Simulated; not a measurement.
**Ligand exchange: CH2F2 + InH2(OH) → CH2F2O + InH3**

Species: CH2F2 `FCF`, singlet; InH2(OH), singlet; CH2F2O `OC(F)F`, singlet; InH3 `[InH3]`, singlet. The partners trade H for OH: C–H and In–OH bonds give way to C–OH and In–H.

Shapes, held fixed at every level: PBE0-D4/def2-TZVP. Flexible molecules stand in one conformer, not always the lowest. Programs: an electronic-structure code. The zero-point and thermal change to 298 K, harmonic and unscaled (PBE0-D4/def2-TZVP), is -9.4 kJ/mol.

```csv
level,kind,ΔH(298 K) (kJ/mol),less CCSD(T)/def2-TZVPP,core time (sum over the molecules)
SPW92/def2-TZVPP,LDA,+21.6,-22.3,4.3 s
PBE-D4/def2-TZVPP,GGA,+42.5,-1.4,8.3 s
r2SCAN-D4/def2-TZVPP,meta-GGA,+40.2,-3.7,15 s
r2SCAN0-D4/def2-TZVPP,global hybrid,+33.3,-10.6,13 s
wB97M-V/def2-TZVPP,range-separated hybrid,+36.1,-7.8,28 s
wB97X-V/def2-TZVPP,range-separated hybrid,+37.4,-6.5,22 s
CCSD(T)/def2-TZVPP,coupled cluster or CI,+43.9,0.0,67 s
```

The highest level, CCSD(T)/def2-TZVPP, gives ΔH(298 K) = +43.9 kJ/mol; the levels span +21.6 to +43.9. The column of differences is taken from that level and isn't an error. No measured value is set beside it here. For atoms past krypton def2 sets carry core potentials with scalar relativity. Outer-core shells of In are correlated, in sets that cover them unevenly. Core time is wall time times threads, on shared x86 and Arm servers, and rough.

Cost: 32 timed runs behind this (inputs of 4 to 6 atoms) took 0.25 to 39 s of wall time each (median 2.3 s), on 2 threads of AMD EPYC 7R13 (where recorded). For example: PBE-D4/def2-TZVPP single point (4 runs), 0.5 to 1.4 s each; PBE0-D4/def2-TZVP vibrational analysis (4 runs), 7 to 39 s each. The times give a sense of scale, and aren't a controlled comparison. Some hosts were shared, so the times are rough. The program was a development build.
